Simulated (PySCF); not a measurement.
Excitations are Tamm–Dancoff values on a coarser integration grid. The basis has no diffuse functions, so Rydberg states are missing or too high.

Z-matrix (Å, degrees):
```
C
C 1 1.3876
H 2 1.0931 1 121.03
C 2 1.3992 3 120.23 1 180.00
H 4 1.0925 2 119.69 3 0.00
C 4 1.3962 5 119.66 2 180.00
H 6 1.0927 4 119.52 5 0.00
C 6 1.3983 7 119.61 4 180.00
C 8 1.3915 6 118.63 7 -180.00
H 8 1.0928 9 120.85 1 180.00
C 9 1.4648 8 131.64 10 0.00
C 11 1.3541 9 109.34 8 180.00
H 12 1.0902 11 126.64 9 180.00
H 11 1.0909 12 126.20 13 0.00
C 12 1.4691 13 123.77 11 180.00
C 15 1.3433 12 126.69 13 0.00
H 16 1.0929 15 121.52 12 180.00
H 16 1.0929 17 117.36 15 180.00
```
Charge 0, multiplicity 1.

Problem. What is the computed HOMO–LUMO gap, brightest of the four lowest singlets (TDA), S1 excitation (TDA), HOMO and adiabatic ionisation energy (no zero-point term) (PBE-D3(BJ)/def2-TZVP // PBE0-D3(BJ)/def2-SVP run with PySCF)?

Solution. 
HOMO–LUMO gap: 2.75 eV
brightest of the four lowest singlets (TDA): 5.07 eV
S1 excitation (TDA): 3.20 eV
HOMO: -5.42 eV
adiabatic ionisation energy (no zero-point term): 7.73 eV
